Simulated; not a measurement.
The numbers below are computed, except where a source is named.
All-electron atom: W II in [Xe] 4f14 5d4 6s1 (the NIST ground configuration). Level of theory: scalar-relativistic Kohn-Sham, PBE, spin-unpolarised, spherical densities, finite nucleus; Fermi nuclear charge, rms radius 5.3658 fm (a radial shooting solver on a logarithmic mesh with Libxc functionals).

Radial electron density D(r) = 4 pi r^2 rho(r):

| r (bohr) | D(r) (e/bohr) |
|---|---|
| 0.001972 | 20.90 |
| 0.002296 | 25.72 |
| 0.002673 | 31.40 |
| 0.003112 | 37.98 |
| 0.003594 | 45.03 |
| 0.004184 | 53.26 |
| 0.00487 | 62.10 |
| 0.00567 | 71.23 |
| 0.006601 | 80.17 |
| 0.007684 | 88.31 |
| 0.008946 | 94.96 |
| 0.01041 | 99.44 |
| 0.01212 | 101.3 |
| 0.01411 | 100.3 |
| 0.01643 | 97.18 |
| 0.01913 | 93.12 |
| 0.02227 | 90.12 |
| 0.02592 | 90.38 |
| 0.03018 | 95.55 |
| 0.03513 | 105.7 |
| 0.0409 | 118.8 |
| 0.04762 | 130.6 |
| 0.05543 | 136.2 |
| 0.06453 | 132.8 |
| 0.07513 | 121.9 |
| 0.08676 | 110.4 |
| 0.101 | 104.6 |
| 0.1176 | 109.1 |
| 0.1369 | 119.5 |
| 0.1594 | 124.6 |
| 0.1855 | 115.3 |
| 0.216 | 93.64 |
| 0.2514 | 72.19 |
| 0.2927 | 63.50 |
| 0.3408 | 68.31 |
| 0.3967 | 75.47 |
| 0.4618 | 73.50 |
| 0.5376 | 60.64 |
| 0.6259 | 43.76 |
| 0.7286 | 30.14 |
| 0.8483 | 22.05 |
| 0.9875 | 17.57 |
| 1.15 | 14.10 |
| 1.338 | 10.56 |
| 1.558 | 7.248 |
| 1.814 | 4.680 |
| 2.095 | 3.057 |
| 2.439 | 1.982 |
| 2.839 | 1.280 |
| 3.305 | 0.7750 |
| 3.848 | 0.4156 |
| 4.479 | 0.1894 |
| 5.214 | 0.07077 |
| 6.07 | 0.02074 |
| 7.067 | 0.004550 |
| 8.227 | 0.0007165 |

D(r) has 4 maxima, at r = 0.0124, 0.0568, 0.157, 0.420 bohr, and minima at 0.0239, 0.102, 0.295 bohr, inside which lie 1.91, 11.05, 29.86 electrons.

Time and hardware: the run behind this took 0.21 s on one thread (processor not recorded).
